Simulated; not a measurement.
The uranium ion U64+, 28 electrons, occupied as [Ar] 3d10.

Method: Dirac Kohn-Sham, exchange-only PBE, spin-unpolarised, spherical densities, finite nucleus; Fermi nuclear charge, rms radius 5.8571 fm; computed with a radial shooting solver on a logarithmic mesh with Libxc functionals.

Energy parts (eV):
part                   energy
total              -664371.80
kinetic             828901.38
electron-nucleus  -1584490.63
Hartree              99907.91
exchange             -8690.46

Orbitals (lengths in bohr, moments of r in powers of bohr; r(max) is where P^2 peaks):
| orbital | occ. | eigenvalue (eV) | <1/r> | r(max) |
|---|---|---|---|---|
| 1s1/2 | 2 | -119784.7 | 122.4 | 0.008130 |
| 2s1/2 | 2 | -25631.99 | 31.05 | 0.04850 |
| 2p1/2 | 2 | -24908.99 | 31.03 | 0.03457 |
| 2p3/2 | 4 | -21057.18 | 22.86 | 0.04347 |
| 3s1/2 | 2 | -9250.915 | 11.56 | 0.1355 |
| 3p1/2 | 2 | -8929.671 | 11.47 | 0.1252 |
| 3p3/2 | 4 | -7997.566 | 9.315 | 0.1422 |
| 3d3/2 | 4 | -7501.963 | 9.188 | 0.1089 |
| 3d5/2 | 6 | -7308.579 | 8.752 | 0.1134 |
| 4s1/2 | 0 | -4655.387 | 5.689 | 0.2825 |
| 4p1/2 | 0 | -4514.684 | 5.620 | 0.2760 |
| 4p3/2 | 0 | -4179.869 | 4.853 | 0.3013 |

The highest occupied level is 3d5/2 at -7308.6 eV. For comparison, the ionisation energy in NIST's Atomic Spectra Database is 7393 eV (theoretical). In exact Kohn-Sham theory the highest level is minus the ionisation energy; the functional's error, spin-orbit coupling or QED terms that a run lacks, the filling of open shells and the uncertainty of a tabulated value can all part the two.

Timing: the run behind this took 0.08 s (wall time) on one thread (processor not recorded).
